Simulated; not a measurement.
Program: an electronic-structure code.

Input:

```yaml
crystal:
  periodic: [false, false, false]
  atoms:
    - { symbol: "N", position_ang: [-0.496388, 1.503756, -0.174885] }
    - { symbol: Al, position_ang: [-0.220572, -0.239533, -0.379951] }
    - { symbol: "N", position_ang: [0.837158, -1.197984, 0.678284] }
    - { symbol: Cl, position_ang: [-1.207724, -1.230408, -1.975722] }
    - { symbol: H, position_ang: [-1.096012, 2.057125, -0.789373] }
    - { symbol: H, position_ang: [-0.094712, 2.097393, 0.552562] }
    - { symbol: H, position_ang: [1.376905, -0.846801, 1.470949] }
    - { symbol: H, position_ang: [0.993544, -2.200748, 0.562436] }
basis:
  gaussian: { orbitals: def2-SVP }
hamiltonian:
  xc: pbe
neb:
  order_check: false
  images: 0
  f_tol: 0.05
  max_iterations: 8
  optimiser: lbfgs
  climbing: true
  final_atoms:
    - { symbol: "N", position_ang: [-0.496486, 1.502925, -0.17501369] }
    - { symbol: Al, position_ang: [-0.21987115, -0.24004791, -0.38243124] }
    - { symbol: "N", position_ang: [0.83790431, -1.19695981, 0.67726755] }
    - { symbol: Cl, position_ang: [-1.20470668, -1.23083779, -1.97956508] }
    - { symbol: H, position_ang: [-1.10216754, 2.05643179, -0.78336995] }
    - { symbol: H, position_ang: [-0.08916099, 2.09598249, 0.54974351] }
    - { symbol: H, position_ang: [0.99631558, -2.19955567, 0.56316361] }
    - { symbol: H, position_ang: [1.37037146, -0.8451381, 1.47450529] }
  initial_path:
    images:
      - { positions_ang: [[-0.496388, 1.503756, -0.174885], [-0.220572, -0.239533, -0.379951], [0.837158, -1.197984, 0.678284], [-1.207724, -1.230408, -1.975722], [-1.096012, 2.057125, -0.789373], [-0.094712, 2.097393, 0.552562], [1.376905, -0.846801, 1.470949], [0.993544, -2.200748, 0.562436]] }
      - { positions_ang: [[-0.40770122, 1.50888065, -0.19348055], [-0.23691724, -0.25532301, -0.38113831], [0.81122317, -1.24841553, 0.68919304], [-1.29833201, -1.22233598, -1.9478591], [-1.03500632, 2.04385731, -0.82157641], [-0.15306961, 2.05256243, 0.58009471], [1.29092348, -0.85487862, 1.50627498], [1.12107874, -2.08154725, 0.51279165]] }
      - { positions_ang: [[-0.31901444, 1.5140053, -0.21207611], [-0.25326247, -0.27111302, -0.38232562], [0.78528835, -1.29884706, 0.70010208], [-1.38894001, -1.21426395, -1.91999621], [-0.97400064, 2.03058961, -0.85377983], [-0.21142722, 2.00773187, 0.60762743], [1.20494196, -0.86295625, 1.54160097], [1.24861348, -1.9623465, 0.46314729]] }
      - { positions_ang: [[-0.23032767, 1.51912995, -0.23067166], [-0.26960771, -0.28690304, -0.38351293], [0.75935352, -1.34927859, 0.71101112], [-1.47954802, -1.20619193, -1.89213331], [-0.91299497, 2.01732192, -0.88598324], [-0.26978483, 1.9629013, 0.63516014], [1.11896045, -0.87103387, 1.57692695], [1.37614821, -1.84314575, 0.41350294]] }
      - { positions_ang: [[-0.14164089, 1.5242546, -0.24926721], [-0.28595294, -0.30269305, -0.38470024], [0.73341869, -1.39971012, 0.72192016], [-1.57015602, -1.19811991, -1.86427042], [-0.85198929, 2.00405422, -0.91818666], [-0.32814243, 1.91807073, 0.66269285], [1.03297893, -0.8791115, 1.61225293], [1.50368295, -1.723945, 0.36385859]] }
      - { positions_ang: [[-0.05295411, 1.52937925, -0.26786276], [-0.30229818, -0.31848306, -0.38588755], [0.70748387, -1.45014164, 0.7328292], [-1.66076403, -1.19004788, -1.83640752], [-0.79098361, 1.99078653, -0.95039007], [-0.38650004, 1.87324017, 0.69022556], [0.94699741, -0.88718912, 1.64757891], [1.63121769, -1.60474424, 0.31421424]] }
      - { positions_ang: [[-0.14166049, 1.5240884, -0.24929295], [-0.28581277, -0.30279603, -0.38519629], [0.73356796, -1.39950528, 0.72171687], [-1.56955256, -1.19820586, -1.86503904], [-0.8532204, 2.00391558, -0.91698605], [-0.32703223, 1.91778863, 0.66212915], [0.95686105, -1.14966243, 1.43069585], [1.57904845, -1.45282302, 0.54627245]] }
      - { positions_ang: [[-0.23036687, 1.51879755, -0.23072313], [-0.26932737, -0.287109, -0.38450503], [0.75965205, -1.34886891, 0.71060454], [-1.47834109, -1.20636384, -1.89367055], [-0.91545718, 2.01704463, -0.88358202], [-0.26756442, 1.9623371, 0.63403274], [0.96672468, -1.41213574, 1.21381279], [1.5268792, -1.30090179, 0.77833066]] }
      - { positions_ang: [[-0.31907324, 1.5135067, -0.21215332], [-0.25284196, -0.27142197, -0.38381376], [0.78573613, -1.29823255, 0.69949221], [-1.38712962, -1.21452183, -1.92230206], [-0.97769397, 2.03017369, -0.850178], [-0.20809661, 2.00688556, 0.60593633], [0.97658831, -1.67460905, 0.99692973], [1.47470995, -1.14898056, 1.01038887]] }
      - { positions_ang: [[-0.40777962, 1.50821585, -0.19358351], [-0.23635655, -0.25573494, -0.3831225], [0.81182022, -1.24759618, 0.68837988], [-1.29591815, -1.22267981, -1.95093357], [-1.03993075, 2.04330274, -0.81677397], [-0.1486288, 2.05143403, 0.57783992], [0.98645194, -1.93708236, 0.78004667], [1.42254071, -0.99705933, 1.24244708]] }
      - { positions_ang: [[-0.496486, 1.502925, -0.17501369], [-0.21987115, -0.24004791, -0.38243124], [0.83790431, -1.19695981, 0.67726755], [-1.20470668, -1.23083779, -1.97956508], [-1.10216754, 2.05643179, -0.78336995], [-0.08916099, 2.09598249, 0.54974351], [0.99631558, -2.19955567, 0.56316361], [1.37037146, -0.8451381, 1.47450529]] }
```

Command:

```bash
$ dft run input.yaml --threads 1 --pin off --max-ram 2048MiB --backend cpu --events-out ev --progress --plain --runs-dir out
```

**Question.** Does this input run?

**Answer.** The input was rejected before any iteration.

```
Error: 2 input errors — fix all and re-run
  1. invalid value for `neb.images`: must be ≥ 1; got 0
  2. invalid value for `neb.initial_path`: its number of entries is 11 where neb.images is 0 — a listed band holds both endpoints and every movable image in path order, neb.images + 2 = 2 entries, and is never re-spaced: set neb.images to 9, or list 2 entries
```

Time and hardware: the PBE/def2-SVP path search behind this (8 atoms in its input) lasted 0.03 s of wall time on one thread of Arm Neoverse V1. The host was shared, so the time is rough. The program was a development build.
